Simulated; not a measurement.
Reactions of C2H4O2S (`O=COCS`).

Calculated with an electronic-structure code (gas phase, PBE0-D4/def2-TZVP geometries, no zero-point term in ΔE). CBS: MP2 limit from def2 TZ/QZ plus the TZ coupled-cluster correction, frozen cores. This one scheme is used for every species, atoms too. Functionals use def2-TZVPP. No spin–orbit coupling; open shells (•) take unrestricted orbitals. Spin–orbit coupling would lower the free atoms: a little for C, O, S. For Ge outer-core shells are correlated without core-valence functions, so the limit isn't a true one: a few kJ/mol of doubt a bond, and 10 to 20 or more in all where bonds break to atoms. Scalar relativity is left out up to krypton. One conformer a species, not always the lowest.

```csv
reaction,CCSD/CBS(def2) (kJ/mol),r2SCAN-D4 (kJ/mol),MP2/CBS(def2) (kJ/mol)
`O=COCS` → `O=S1(=O)CC1`,174,146,135
`O=COCS` + `[NH2][GeH3]` → `O=C[NH][GeH3]` + `OCS`,-15,-14,-16
`O=COCS` + `OCF` → `FCOCS` + `O=CO`,-3,-4,-2
`O=COCS` → `CSC(=O)O`,-65,-78,-76
`O=COCS` + `OCO` → `O=COCO` + `OCS`,3,1,3
`O=COCS` + H₂O → `O=COCO` + H₂S,0,-7,9
`O=COCS` → `O=CC(O)S`,30,32,28
`O=COCS` → `O=C(O)CS`,-63,-61,-66
`O=COCS` + `[NH2][GeH3]` → `SC[NH][GeH3]` + `O=CO`,-18,-17,-22
`O=COCS` → 2 C• + 4 H• + 2 O• + S•,3447,3548,3625
```

(1) Give the CCSD(T)/CBS values in the same order. (Estimate.)

Largest T1 diagnostic: 0.016, for `O=CO`.

Results:

(1) The calculation gave: 165, -14, -3, -68, 2, 1, 28, -62, -19, 3523 kJ/mol.

Wall-clock times of runs on species here (3 to 11 atoms): PBE0-D4/def2-TZVPP single point (16 runs), 0.2 to 6 s each on 2 to 4 threads; PBE0-D4/def2-TZVP vibrational analysis (14 runs), 0.8 s to 4.2 min each on 2 to 4 threads, plus one NVIDIA H100 GPU for one of the runs. They ran on various AMD EPYC, Arm Neoverse and Intel Xeon processors (where recorded). Some hosts and some GPUs were shared, so the times are rough. The program was a development build.
